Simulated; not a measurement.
`BN(C)[SiH3]` + `C[SiH](F)P` → `BP[SiH](C)F` + `CN[SiH3]` at 700 K and 1 bar (ligand exchange at a B–N bond).

Isolated molecules relaxed with PBE0-D4/def2-TZVP; ΔE leaves out vibrations. CCSD(T)/CBS adds triple-zeta CCSD(T) − MP2 to the extrapolated MP2 energy (def2 sets, frozen cores). One conformer a species, not always the lowest.

```tsv
species	CCSD(T)/CBS energy (Eh)	H − E (kJ/mol)	S (J/(mol·K))
`BN(C)[SiH3]`	-411.47782	317.6	440.1
`C[SiH](F)P`	-771.55123	249.5	453.4
`BP[SiH](C)F`	-796.94025	301.0	513.2
`CN[SiH3]`	-386.04948	271.2	396.1
```

H − E and S are ideal-gas, rigid-rotor, harmonic terms from PBE0-D4/def2-TZVP, for one conformer and one mirror image of each species. 1 Eh = 2625.50 kJ/mol, R = 8.31446 J/(mol·K).

Task: By hand: ΔE, ΔH, ΔS and ΔG.

Result: ΔE = (-796.94025) + (-386.04948) − (-411.47782) − (-771.55123) = 0.03932 Eh = 103.2 kJ/mol. Δ(H − E) = 301.0 + 271.2 − 317.6 − 249.5 = 5.1, so ΔH = 108.3 kJ/mol. ΔS = 513.2 + 396.1 − 440.1 − 453.4 = 15.8 J/(mol·K). ΔG = 108.3 − 700 × (15.8)/1000 = 97.2 kJ/mol.

Task: By hand: the equilibrium constant, and the temperature at which ΔG would vanish if ΔH and ΔS stayed fixed.

Result: log₁₀ K = −ΔG/(RT ln 10) = -7.3. ΔG = 0 at ΔH/ΔS = 6854 K, far beyond where these terms or the molecules hold.

ΔH outweighs TΔS. A doubt of 5 kJ/mol in ΔE shifts log₁₀ K by 0.4 here. Other conformers and mirror images would add mixing entropy, several J/(mol·K) or more a flexible species. Modes under 60 cm⁻¹, often nearly free rotors, make the harmonic entropy too high. These are equilibria of isolated gas molecules and say nothing of rates. Largest T1 diagnostic: 0.015 (customary marks: 0.02 for closed shells, 0.045 for open ones).

Wall-clock times of runs on species here (10 to 12 atoms): PBE0-D4/def2-TZVP relaxation (4 runs), 33 s to 2.5 min each; PBE0-D4/def2-TZVP vibrational analysis (4 runs), 2.8 to 3.8 min each. They ran on 2 to 4 threads of Arm Neoverse V1 or Arm Neoverse V2 (where recorded). Some hosts were shared with other jobs. The program was a development build.
